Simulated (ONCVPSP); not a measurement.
**Cutoff test, Au (Z = 79), ONCV**

gold (Au), optimised norm-conserving Vanderbilt (ONCV), made with ONCVPSP 4.0.1 (PBEsol, scalar-relativistic). Core [Kr] 4d10 4f14, reference 5s2 5p6 5d10 6s0.5 6p0.5. Waves: 5s+6s: rc 1.80 bohr, ncon 4, nbas 8, qcut 6 1/bohr, 2 projectors; 5p+6p: rc 1.55 bohr, ncon 3, nbas 7, qcut 10.3 1/bohr, 3 projectors, debl 1.8 Ha; 5d: rc 1.35 bohr, ncon 4, nbas 7, qcut 7.5 1/bohr, 1 projector. Local part: polynomial inside 1.15 bohr (lpopt 5, dvloc0 0 Ha). Core correction: Teter function, fcfact 2.5, rcfact 1.2.

Task: For each optimised wave give the share of its norm inside rc, the residual kinetic energy above qcut (Ha) and the cutoffs (Ha) for errors of 10, 1, 0.1 and 0.01 mHa per electron.

Result:

```csv
wave,norm inside rc,residual KE,10 mHa,1 mHa,0.1 mHa,0.01 mHa
5s,0.990,1.4e-05,6.9,8.8,13.5,23.0
6s,0.144,9.5e-05,5.7,12.1,17.9,63.3
5p,0.899,1.1e-07,23.7,33.0,39.5,44.7
6p,0.016,7.1e-09,7.6,21.0,32.1,39.1
p projector 3,0.074,8.0e-08,13.5,31.1,38.8,44.7
5d,0.423,5.5e-05,15.7,19.9,24.0,82.3
```

The occupied waves need 33 Ha and 39 Ha for 1 and 0.1 mHa. Note: no bound ghost flagged; GHOST(+) flagged for s at 105.9 eV. 1 of 4 tests not solved or not reliable.

Timing: the ONCVPSP run behind this took 4.8 s of wall time on one thread (processor not recorded). The command was `oncvpsp.x < Au.dat > Au.out`.
